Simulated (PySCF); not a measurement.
Input of a run (PBE0-D3(BJ)/def2-SVP geometry optimisation, gas phase, def2 core potentials past Kr (PySCF 2.14.0)), started from a GFN2-xTB structure with every atom displaced at random (by about 0.03 Å):
```
{"job": {"xc": "PBE0", "basis": "def2-SVP", "d3": "d3bj", "grid": 1, "maxiter": 30, "shake": 0.03, "kind": "geom"}, "charge": 0, "multiplicity": 2}
Ag    -0.145720    -0.290710    -0.004170
N      1.867600     0.196890     0.655790
C      2.215430     1.366930     0.246280
C      1.390750     2.343990    -0.140310
N      0.154090     1.898320    -0.619630
H      2.625460    -0.423500     0.875850
H      3.352960     1.663860     0.241680
H      1.588240     3.410120    -0.055030
H     -0.511630     2.670400    -0.746670
N     -2.262520    -0.164530     0.228670
C     -3.072570    -1.043400     0.237070
S     -4.120960    -2.176520     0.246610
N     -0.146460    -2.216990    -0.333490
C     -0.953980    -3.066120    -0.343900
S     -2.013470    -4.244840    -0.444760
```

Output (energies in Eh, forces in Eh/bohr):
```
step   0  E = -1315.87729513  max force = 0.160242
step   1  E = -1315.90953907  max force = 0.050237
step   2  E = -1315.90066019  max force = 0.103173
step   3  E = -1315.91360019  max force = 0.064778
step   4  E = -1315.92151069  max force = 0.036466
step   5  E = -1315.92544204  max force = 0.003665
step   6  E = -1315.92579928  max force = 0.003139
step   7  E = -1315.92595557  max force = 0.002826
step   8  E = -1315.92607344  max force = 0.001701
step   9  E = -1315.92617206  max force = 0.001385
step  10  E = -1315.92626120  max force = 0.000891
step  11  E = -1315.92632817  max force = 0.001234
step  12  E = -1315.92637530  max force = 0.001071
step  13  E = -1315.92641299  max force = 0.000877
step  14  E = -1315.92644764  max force = 0.000855
step  15  E = -1315.92647396  max force = 0.000689
step  16  E = -1315.92648892  max force = 0.000639
step  17  E = -1315.92648318  max force = 0.000756
step  18  E = -1315.92649364  max force = 0.000937
step  19  E = -1315.92650219  max force = 0.000604
step  20  E = -1315.92650587  max force = 0.000688
step  21  E = -1315.92650656  max force = 0.000529
step  22  E = -1315.92650752  max force = 0.000292
optimisation converged
```

Task: Summarise the run.

Result: The energy falls by 1.339 eV over 23 energy and gradient evaluations, the largest force component goes from 0.1602 to 2.9e-04 Eh/bohr, and the atoms move by 0.473 Å rms after alignment. The bond that changes most is Ag1–N13 (ends: silver bonded to 4 N; nitrogen bonded to Ag and C), which lengthens by 0.252 Å. Bonds longer at the end by more than 0.005 Å: 10 of 15; shorter: 5. Among the angles that change most is N5–Ag1–N10, from 95.9° to 114.3°. Among the dihedrals that turn most is N10–Ag1–N2–H6, from 124° to 86°. The energy rose by more than 1e-6 Eh at steps 2 and 17. The first step brought 66 % of the lowering.

Task: What are the final bond lengths?

Result: Ag1–N2 2.401 Å, Ag1–N5 2.357 Å, Ag1–N10 2.216 Å, Ag1–N13 2.206 Å, N2–C3 1.270 Å, N2–H6 1.021 Å, C3–C4 1.484 Å, C3–H7 1.102 Å, C4–N5 1.270 Å, C4–H8 1.102 Å, N5–H9 1.021 Å, N10–C11 1.179 Å, C11–S12 1.630 Å, N13–C14 1.179 Å, C14–S15 1.630 Å. Numbering counts from 1 in the input's order; the species is `S=C=[N][Ag]1([N]=C=S)<-[NH]=CC=[NH]->1` (Ag(dadH)(NCS)2) [radical].

The run used 199 basis functions and 217 SCF cycles in all. Hardware: one thread, Arm Neoverse V2 (aarch64), no GPU, shared host. Cost: 22 min, 1.3 GiB resident at most.

PBE0-D3(BJ)/def2-SVP frequencies: not computed here. ⟨S²⟩ = 0.760 (exact for a doublet: 0.75).
